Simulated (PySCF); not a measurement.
**Ce(amd)3 at several levels of theory**

Computed with PySCF 2.14.0 (density fitting, no spin-orbit coupling) at the geometry relaxed with r2SCAN:

```xyz
19
Ce(amd)3 (singlet in the valence; each metal's 4f electrons, 1 of them, lie in its core potential, out of spins and levels)
Ce    0.0000    0.0000    0.0000
N     2.2550    0.0000    1.1416
N     2.2550    0.0000   -1.1416
C     2.9297    0.0000    0.0000
H     4.0421    0.0000    0.0000
H     2.8428    0.0000    1.9689
H     2.8428    0.0000   -1.9689
N    -1.1275    1.9528    1.1416
N    -1.1275    1.9528   -1.1416
C    -1.4649    2.5372    0.0000
H    -2.0210    3.5005    0.0000
H    -1.4214    2.4620    1.9689
H    -1.4214    2.4620   -1.9689
N    -1.1275   -1.9529    1.1416
N    -1.1275   -1.9529   -1.1416
C    -1.4648   -2.5372    0.0000
H    -2.0210   -3.5005    0.0000
H    -1.4214   -2.4620    1.9689
H    -1.4214   -2.4620   -1.9689
```

```csv
level,basis,state,HOMO (eV),gap (eV),charge on Ce1 (e),population of f-type functions on Ce1 (polarisation alone where 4f lies in the core),dipole about the centre of mass (D),largest force component (eV/Å)
r2SCAN,"Ce lcecp-1-SVP with ECP47, N def2-SVP, C def2-SVP, H def2-SVP",singlet,-4.89,4.51,1.15,0.06,0.00,0.03
PBE,the same,singlet,-4.63,4.05,0.94,0.06,0.00,0.33
B3LYP,the same,singlet,-5.58,5.69,1.07,0.06,0.00,0.13
TPSSh,the same,singlet,-5.13,5.09,1.15,0.06,0.00,0.22
r2SCAN,"Ce lcecp-1-TZVP with ECP47, N def2-TZVP, C def2-TZVP, H def2-TZVP",singlet,-5.06,4.53,1.72,0.08,0.00,0.35
```

In the lcecp rows the 4f levels are missing from HOMO and gap, and the state counts the valence alone.

Charges are Mulliken's, which hang on the basis. The relaxation used the grid (50, 194), these runs (75, 302) or, all-electron (x2c bases, spin-free X2C Hamiltonian), (99, 590).

What does PBE0 with Ce lcecp-1-SVP with ECP47, N def2-SVP, C def2-SVP, H def2-SVP give here?

state singlet, HOMO (eV) -5.84, gap (eV) 6.17, charge on Ce1 (e) 1.17, population of f-type functions on Ce1 (polarisation alone where 4f lies in the core) 0.06, dipole about the centre of mass (D) 0.00, largest force component (eV/Å) 0.28. Time: 19 s on 4 threads of Arm Neoverse V1, on a shared host, from an already converged density.

In the first row's basis the gap widens with exact exchange: 4.0 to 4.5 eV for PBE, r2SCAN (none); 5.1 to 6.2 eV for TPSSh, B3LYP, PBE0 (a fixed share).

No frequency check is given that shows the relaxed geometry to be a minimum. An lcecp potential fixes the number of 4f electrons, so in runs with it no electron can move into or out of that shell.
